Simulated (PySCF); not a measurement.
From one molecule to another.

First species: C5H4F2S.
SMILES: `FC(F)c1ccsc1`

Second species: C₆H₁₀.
SMILES: `C=C1CC(C)C1`

Levels: CAM-B3LYP/def2-SVPD for dipole moment, HOMO energy, LUMO energy, HOMO–LUMO gap, static isotropic polarisability and electronic spatial extent ⟨r²⟩ about the centre of nuclear charge; TDDFT CAM-B3LYP/def2-SVPD for lowest singlet excitation; TDA CAM-B3LYP/def2-SVPD for lowest triplet excitation (Tamm–Dancoff); GFN2-xTB for rotational constant A and rotational constant C. Geometries: GFN2-xTB. Each structure is a single optimised conformer of the isolated species, non-relativistic unless stated; the electronic structure was computed with PySCF and density fitting.

The conformers computed, where there is a choice (atom-mapped SMILES and torsion angles):
- `[F:1][CH:2]([F:3])[c:4]1[cH:5][cH:6][s:7][cH:8]1`: F1–C2–C4–C5 125°

Values for the first species:

* Dipole moment: 2.45 D
* HOMO energy: -8.63 eV
* LUMO energy: 0.05 eV
* HOMO–LUMO gap: 8.68 eV
* Lowest singlet excitation: 5.74 eV
* Lowest triplet excitation (Tamm–Dancoff): 3.74 eV
* Static isotropic polarisability: 74.6 au
* Electronic spatial extent ⟨r²⟩ about the centre of nuclear charge: 1153 bohr²
* Rotational constant A: 4.062 GHz
* Rotational constant C: 0.968 GHz

Q: Estimate the same properties for the second species, and the change in each.

A: 
```json
{"property": "dipole moment", "first": "2.45 D", "second": "0.65 D", "second less first": "-1.80 D"}
{"property": "HOMO energy", "first": "-8.63 eV", "second": "-8.35 eV", "second less first": "+0.28 eV"}
{"property": "LUMO energy", "first": "0.05 eV", "second": "1.31 eV", "second less first": "+1.26 eV"}
{"property": "HOMO–LUMO gap", "first": "8.68 eV", "second": "9.66 eV", "second less first": "+0.98 eV"}
{"property": "lowest singlet excitation", "first": "5.74 eV", "second": "6.87 eV", "second less first": "+1.13 eV"}
{"property": "lowest triplet excitation (Tamm–Dancoff)", "first": "3.74 eV", "second": "4.26 eV", "second less first": "+0.52 eV"}
{"property": "static isotropic polarisability", "first": "74.6 au", "second": "70.3 au", "second less first": "-4.3 au"}
{"property": "electronic spatial extent ⟨r²⟩ about the centre of nuclear charge", "first": "1153 bohr²", "second": "641 bohr²", "second less first": "-512 bohr²"}
{"property": "rotational constant A", "first": "4.062 GHz", "second": "8.649 GHz", "second less first": "+4.587 GHz"}
{"property": "rotational constant C", "first": "0.968 GHz", "second": "2.157 GHz", "second less first": "+1.189 GHz"}
```

On the first: The principal polarisabilities are 53.0, 77.7 and 93.2 au; their mean is the isotropic value. The dipole equals about 8.2 × 10⁻³⁰ C·m (1 D = 3.33564 × 10⁻³⁰ C·m).

On the second: The principal polarisabilities are 56.8, 65.8 and 88.2 au; their mean is the isotropic value. The vertical singlet–triplet gap S1 − T1 is 2.61 eV (TDDFT singlet less Tamm–Dancoff triplet; S1: HOMO→LUMO, weight 0.88; T1: HOMO→LUMO, weight 0.77).

Of two timed runs behind this (TDDFT CAM-B3LYP/def2-SVPD; inputs of 12 to 16 atoms), the shorter needed 32 s of wall time and the longer 41 s, on one thread (processor not recorded).
